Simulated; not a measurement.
Reactions of CH7ClGeSi, SMILES `[SiH3][CH2][GeH2][Cl]`.

Gas-phase electronic energies from the program, PBE0-D4/def2-TZVP geometries. CCSD(T)/CBS is the MP2 limit (def2-TZVPP, def2-QZVPP) plus CCSD(T) − MP2 in def2-TZVPP, frozen cores. This one scheme is used for every species, atoms too. DFT in def2-TZVPP. Open shells (•) are unrestricted, without spin–orbit coupling. Spin–orbit coupling would lower the free atoms: a little for C, Cl, Si; clearly for Ge. Elements past krypton have def2 core potentials. Bonds to Ge, Sn are less sure, by a few kJ/mol each and by 10 to 20 or more in all where they break to atoms, as the def2 sets lack core-valence functions. Scalar relativity is left out up to krypton. Each species was taken in one conformer, which may not be the lowest.

| reaction | CCSD(T)/CBS(def2) (kJ/mol) |
| --- | --- |
| `[SiH3][CH2][GeH2][Cl]` → `C[SiH3]` + `[Cl][GeH]` | 114 |
| `[SiH3][CH2][GeH2][Cl]` + H₂S → `[SiH3][CH2][GeH2][SH]` + HCl | 29 |
| `[SiH3][CH2][GeH2][Cl]` + `O[SiH](S)[GeH3]` → `O[SiH]([SiH3])[GeH3]` + `S[CH2][GeH2][Cl]` | 126 |
| `[SiH3][CH2][GeH2][Cl]` + `C[CH2][GeH]([F])[Cl]` → `C[CH2][GeH]([SiH3])[Cl]` + `F[CH2][GeH2][Cl]` | ? |
| `[SiH3][CH2][GeH2][Cl]` + `C=CS` → `C=CSC[SiH3]` + `[Cl][GeH3]` | ? |
| `[SiH3][CH2][GeH2][Cl]` → `[CH2]` (triplet) + `[SiH3][GeH2][Cl]` | 460 |
| `[SiH3][CH2][GeH2][Cl]` + H₂O → `[OH][GeH2][CH2][SiH3]` + HCl | 53 |
| `[SiH3][CH2][GeH2][Cl]` → C• + Cl• + Ge• + 7 H• + Si• | 3447 |
| `[SiH3][CH2][GeH2][Cl]` + H₂S → `[SH][GeH2][Cl]` + `C[SiH3]` | ? |
| `[SiH3][CH2][GeH2][Cl]` + `[CH3][SnH2][SiH2]O` → `O[SiH2][SnH2][SiH3]` + `C[CH2][GeH2][Cl]` | 2 |

Q: Fill in the missing values. (An estimate is asked.)

A: The calculation gave: `[SiH3][CH2][GeH2][Cl]` + `C[CH2][GeH]([F])[Cl]` → `C[CH2][GeH]([SiH3])[Cl]` + `F[CH2][GeH2][Cl]`: +175.4 kJ/mol; `[SiH3][CH2][GeH2][Cl]` + `C=CS` → `C=CSC[SiH3]` + `[Cl][GeH3]`: +52.0 kJ/mol; `[SiH3][CH2][GeH2][Cl]` + H₂S → `[SH][GeH2][Cl]` + `C[SiH3]`: -46.6 kJ/mol.

Largest T1 diagnostic: 0.013, for `O[SiH2][SnH2][SiH3]`.

Wall-clock times of runs on species here (2 to 14 atoms): PBE0-D4/def2-TZVPP single point (23 runs), 0.2 to 14 s each on 2 to 4 threads; PBE0-D4/def2-TZVP vibrational analysis (12 runs), 0.8 s to 3.4 min each on 2 to 4 threads; PBE0-D4/def2-TZVP relaxation (23 runs), 0.6 to 69 s each on 2 to 4 threads, plus one NVIDIA H100 GPU for 2 of the runs; CCSD(T)/def2-TZVPP single point (23 runs), 0.25 s to 4.6 min each on 2 to 4 threads, plus one NVIDIA H100 GPU for 2 of the runs. They ran on various AMD EPYC, Arm Neoverse and Intel Xeon processors (where recorded). Some hosts and some GPUs were shared, and the program was a development build.
